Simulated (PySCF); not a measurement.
CH5FN2Si2, SMILES F[Si@@H]1C=N[SiH2]N1. Heavy atoms are numbered as in [F:1][Si@@H:2]1[CH:3]=[N:4][SiH2:5][NH:6]1. Hydrogens are named by the atom that carries them.

The structure is a stationary point at r2SCAN-D4/def2-SVP. The structure was generated by enumeration; whether it is a known compound was not checked.

All values below come from PBE0/def2-TZVP (PySCF).

ESP charges are fitted to the potential on shells at 1.4 to 2.0 van der Waals radii. Atomic charges (e), one atom of each kind:

```
atom        meta-Löwdin  ESP fit    IAO
----------  -----------  -------  -----
F1                -0.51    -0.28  -0.54
Si2 (SiH)          1.07     0.59   1.24
C3 (CH)           -0.18     0.16      …
N4                -0.44    -0.49  -0.51
Si5 (SiH2)         0.84     0.56   1.02
N6 (NH)           -0.81    -0.72      …
H on Si2          -0.12    -0.10      …
H on C3            0.12     0.06      …
H on Si5          -0.11    -0.07      …
H on N6            0.25     0.38   0.29
```

### Question
What belongs in the gaps? (An estimate is asked for; the answer gives what the named calculation found.)

### Answer

- C3 (CH), IAO: -0.24
- N6 (NH), IAO: -0.97
- H on Si2, IAO: -0.15
- H on C3, IAO: 0.14
- H on Si5, IAO: -0.14

Computed Mayer and Wiberg (Löwdin basis) orders of the bonds:
```tsv
bond	Mayer	Wiberg
F1–Si2	1.09	1.67
Si2–C3	0.95	1.03
C3–N4	1.90	2.34
N4–Si5	1.06	1.24
Si2–N6	1.17	1.42
Si5–N6	1.07	1.34
```
